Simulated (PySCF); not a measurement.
C₂HCl₂, SMILES Cl[C]=CCl (connectivity only; charge and spin as stated), charge +1, multiplicity 1. Coordinates come from a PBE0-D3(BJ)/def2-SVP optimisation. The spin state was assumed, not searched. The isomer is the one that the SMILES or the coordinates give; other isomers of the formula were not compared.

Level of theory: PBE0-D3(BJ)/def2-SVP in PySCF.

Harmonic wavenumbers (cm⁻¹): 84, 263, 494, 730, 737, 937, 1150, 1880, 3095. Rotational constants (GHz): 33.33, 1.682, 1.601; symmetry number 1.

**Question.** Work out the zero-point energy and the ideal-gas rigid-rotor harmonic-oscillator thermochemistry at 298.15 K and 1 atm.

**Answer.** ZPE = ½ Σ hcν = ½ × 9369 cm⁻¹ = 56.04 kJ/mol. H − E(el) = 70.50 kJ/mol. Entropy in J/(mol K): translation 165.66, rotation 107.47, vibration 28.51, total 301.64. G − E(el) = -19.44 kJ/mol. Cp = 63.42 J/(mol K). Modes under 150 cm⁻¹ make the vibrational entropy uncertain.
